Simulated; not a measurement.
Pu40+, configuration [Kr] 4d10 4f8.

Method: Dirac Kohn-Sham, PBE, spin-unpolarised, spherical densities, point nucleus; open shells are shared between the two j in proportion to 2j + 1; computed with a radial shooting solver on a logarithmic mesh with Libxc functionals.

Energy parts (eV):
part                       energy
total                  -783166.10
kinetic                 978347.67
electron-nucleus      -1951280.13
Hartree                 201617.05
exchange-correlation    -11850.70

Orbitals (lengths in bohr, moments of r in powers of bohr):
orbital     occ.  eigenvalue (eV)      <r>  <1/r>      <r^2>
1s1/2          2        -123666.0  0.01320  128.1  0.0002456
2s1/2          2        -24537.72  0.05461  32.52   0.003606
2p1/2          2        -23726.21  0.04411  32.38   0.002475
2p3/2          4        -19458.23  0.05462  23.37   0.003637
3s1/2          2        -7363.106   0.1419  11.83    0.02320
3p1/2          2        -6997.934   0.1332  11.71    0.02080
3p3/2          4        -6001.056   0.1517  9.334    0.02677
3d3/2          4        -5434.482   0.1306  9.229    0.02000
3d5/2          6        -5234.364   0.1361  8.761    0.02157
4s1/2          2        -2923.913   0.2996  5.251     0.1013
4p1/2          2        -2758.610   0.2964  5.146    0.09992
4p3/2          4        -2471.959   0.3283  4.340     0.1222
4d3/2          4        -2213.551   0.3194  4.193     0.1170
4d5/2          6        -2158.535   0.3282  4.033     0.1234
4f5/2    3.42857        -1829.809   0.3039  3.829     0.1056
4f7/2    4.57143        -1813.852   0.3078  3.770     0.1082
5s1/2          0        -1528.612   0.5483  2.747     0.3354
5p1/2          0        -1453.410   0.5542  2.679     0.3440
5p3/2          0        -1347.755   0.5977  2.376     0.3998

The highest occupied level is 4f7/2 at -1813.9 eV. For comparison, the ionisation energy in NIST's Atomic Spectra Database is 1820 eV (theoretical). In exact Kohn-Sham theory the highest level is minus the ionisation energy; the functional's error, spin-orbit coupling or QED terms that a run lacks, the filling of open shells and the uncertainty of a tabulated value can all part the two.

Beside tabulated values, note that spin-unpolarised runs miss the spin-polarisation part of the exchange energy of open shells.

Timing: the run behind this took 0.18 s on one thread (processor not recorded).
